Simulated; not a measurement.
Values are calculated unless marked as measured or tabulated.
Neutral protactinium inside a hard spherical wall (all orbitals vanish at R), configuration held at [Rn] 5f2 6d1 7s2 and not refilled when levels cross. Level of theory: scalar-relativistic Kohn-Sham, PBE, spin-polarised, spherical densities, finite nucleus; open shells are filled with parallel spins first (spin-orbit coupling, left out, can overturn this in heavy ions); Fermi nuclear charge, rms radius 5.6995 fm (a radial shooting solver on a logarithmic mesh with Libxc functionals). Eigenvalues in eV for spin up, with the zero of energy where the potential of the charges vanishes at infinity; a dash marks a level that is unbound or too diffuse for the functional's potential to be trusted. A positive occupied level is held by the wall or, in an anion where self-interaction has pushed it up, behind a barrier. The pressure on the wall is -dE/dV.

R (bohr)  E (hartree)  kinetic (hartree)    e(6p)   e(7s)   e(5f)   e(6d)  e(7p, empty)  e(7d, empty)  pressure (GPa)
free      -27190.6171          31795.253  -22.868  -4.380  -2.806  -2.689        -1.271             -               0
20        -27190.6171          31795.253  -22.868  -4.379  -2.806  -2.689        -1.270         0.621        < 0.0001
12        -27190.6167          31795.258  -22.833  -4.353  -2.771  -2.658        -1.162         1.819         0.00659
8         -27190.5963          31795.402  -22.151  -3.754  -2.085  -2.051         0.137         6.005           0.732
7         -27190.5625          31795.591  -21.487  -3.035  -1.405  -1.419         1.473         9.079            2.52
6         -27190.4716          31796.031  -20.307  -1.435  -0.158  -0.179         4.260        14.601            9.44
5         -27190.2070          31797.195  -18.156   2.460   2.234   2.436        10.576        25.392            41.7
4         -27189.2868          31801.116  -13.417  13.646   7.706   9.037        27.004        49.557             251
3.5       -27187.9893          31806.464   -8.319  27.128  13.407  16.489        45.163        73.824             722
3         -27184.9815          31818.136    1.552  54.116  23.512  31.029        79.209        116.61            2370
1.5       -27068.3640          32189.470   273.02  643.43  190.95  369.47        736.28        834.74          347000

Cost: 11 timed runs behind this took 0.3 to 0.35 s of wall time each (median 0.32 s), on one thread (processor not recorded).
